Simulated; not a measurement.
Gas-phase electronic energies from the program, PBE0-D4/def2-TZVP geometries. CCSD(T)/CBS adds triple-zeta CCSD(T) − MP2 to the extrapolated MP2 energy (def2 sets, frozen cores). This one scheme is used for every species. DFT in def2-TZVPP. B3LYP here is the variant with VWN-RPA as its local correlation; programs differ in this. Each species was taken in one conformer, which may not be the lowest.

`BOC(C)F` + ethane → `CCC(C)F` + `BO`  (formal exchange of groups at a C–O bond)

| level | ΔE (kJ/mol) | difference from CCSD(T)/CBS |
| --- | --- | --- |
| PBE-D4 | -16.2 | 5.6 |
| PBE0-D4 | -17.4 | 4.4 |
| B3LYP-D4 | -13.7 | 8.1 |
| ωB97X-V | -15.7 | 6.1 |
| ωB97M-V | -17.8 | 4.0 |
| B2PLYP | -14.4 | 7.4 |
| PBE | -14.1 | 7.7 |
| r2SCAN | -14.2 | 7.6 |
| B3LYP | -10.6 | 11.2 |
| HF/def2-TZVPP | -6.8 | 15.0 |
| MP2/def2-TZVPP | -22.7 | -0.9 |
| SCS-MP2/def2-TZVPP | -19.3 | 2.5 |
| CCSD/def2-TZVPP | -18.4 | 3.4 |
| HF/CBS(def2) | -6.5 | 15.3 |
| MP2/CBS(def2) | -25.8 | -4.0 |
| CCSD/CBS(def2) | -21.5 | 0.3 |
| CCSD(T)/CBS | -21.8 | 0 |

Largest T1 diagnostic among the species: 0.014.

In def2-TZVPP, CCSD(T) changes the Hartree–Fock value by −12.0 kJ/mol (the triples alone add −0.4 kJ/mol) and MP2 changes it by −15.9 kJ/mol. The D4 term adds −3.1 kJ/mol with B3LYP and −1.8 kJ/mol with PBE0; it sums over pairs of atoms, weighted by their polarisabilities, and B3LYP, whose exchange is more repulsive, gets the larger term.

CCSD(T)/CBS has its own doubt, a few kJ/mol and more with outer-core shells, so smaller differences from it don't rank the levels.

Wall times of runs on species here (5 to 14 atoms): PBE-D4/def2-TZVPP single point (4 runs), 0.75 to 3.1 s each; B97M-V/def2-TZVPP single point (3 runs), 1.8 to 11 s each; wB97M-V/def2-TZVPP single point (4 runs), 2.7 to 14 s each; CCSD(T)/def2-TZVPP single point (4 runs), 2.5 s to 5.3 min each. They ran on 2 to 4 threads of Arm Neoverse V2 (where recorded). Some hosts were shared, and the program was a development build.
